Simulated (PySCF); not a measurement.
## Broadened absorption spectrum of Cu(py)(SMe)

Cu(py)(SMe), C6H8CuNS (singlet state).
SMILES: `C[S][Cu]<-[n]1ccccc1`

Theory: TDDFT CAM-B3LYP/def2-SVPD, vertical, gas phase, core orbitals frozen in the response in PySCF 2.14.0, density-fitted response routines. Geometry: PBE0-D3(BJ)/def2-SVP; no solvent, vibrations or thermal averaging.

Computed states:

```json
{"state": "S1", "E (eV)": "3.16", "f": "0.073"}
{"state": "S2", "E (eV)": "3.65", "f": "0.0009"}
{"state": "S3", "E (eV)": "3.82", "f": "0.0003"}
{"state": "S4", "E (eV)": "4.04", "f": "0.012"}
{"state": "S5", "E (eV)": "4.31", "f": "0.014"}
{"state": "S6", "E (eV)": "4.49", "f": "0.0000"}
{"state": "S7", "E (eV)": "4.61", "f": "0.0017"}
{"state": "S8", "E (eV)": "4.78", "f": "0.0010"}
{"state": "S9", "E (eV)": "4.79", "f": "0.0001"}
{"state": "S10", "E (eV)": "4.90", "f": "0.0030"}
{"state": "S11", "E (eV)": "4.93", "f": "0.0051"}
{"state": "S12", "E (eV)": "5.13", "f": "0.019"}
{"state": "S13", "E (eV)": "5.21", "f": "0.052"}
{"state": "S14", "E (eV)": "5.36", "f": "0.198"}
{"state": "S15", "E (eV)": "5.43", "f": "0.0033"}
```

Each state is given a Gaussian of 0.5 eV full width at half maximum, with ε(max) = 2.175×10⁸ f / Δν̃ (Δν̃ the width in cm⁻¹). The width is an assumption, not a result. The curve ends short of the highest state used, and states not computed would add to its high-energy end.

Q: Give the broadened spectrum and its maxima.

A: 
```tsv
E (eV)	ε (L mol⁻¹ cm⁻¹)
2.41	8
2.49	27
2.58	93
2.66	243
2.74	552
2.83	1170
2.91	1963
2.99	2858
3.08	3679
3.16	3963
3.24	3706
3.33	2909
3.41	2033
3.49	1262
3.58	687
3.66	452
3.75	426
3.83	542
3.91	725
4.00	944
4.08	1100
4.16	1183
4.25	1172
4.33	1074
4.41	924
4.50	759
4.58	690
4.66	776
4.75	1177
4.83	1953
```

Maxima: 392 nm (3.16 eV), ε about 4000, made up of S1 (100%); 295 nm (4.20 eV), ε about 1200, made up of S4 (43%) and S5 (55%) (ε in L mol⁻¹ cm⁻¹; maxima over ε = 5, shares over 10%). At its high-energy end, 4.83 eV, the curve is still rising (ε about 2000, from S11, S12, S13 and S14).

Q: On this curve, what absorbance would a 10⁻³ mol/L sample give at 266 nm over a 1 cm path?

A: 266 nm is 4.661 eV, where ε is about 780 L mol⁻¹ cm⁻¹, so A = ε c l ≈ 0.78 (Beer–Lambert, with the gas-phase spectrum and the assumed width).

Q: Coming from long wavelengths, where does ε first pass 100 L mol⁻¹ cm⁻¹?

A: At about 480 nm (2.59 eV), 0.58 eV below S1.

Q: Does any computed singlet lie in the visible range?

A: S1 lies in the visible range (380 to 750 nm), at 392 nm, f = 0.073; light of that wavelength is violet, and its complementary colour is yellow-green; a Tamm–Dancoff triplet lies at 421 nm, without intensity as long as spin–orbit coupling is left out.

The TDDFT CAM-B3LYP/def2-SVPD run behind this (17 atoms in its input) took 95 s of wall time on 2 threads of Intel Xeon Platinum 8259CL, with a peak memory of 1.8 GiB. The host was shared, so the time is rough.
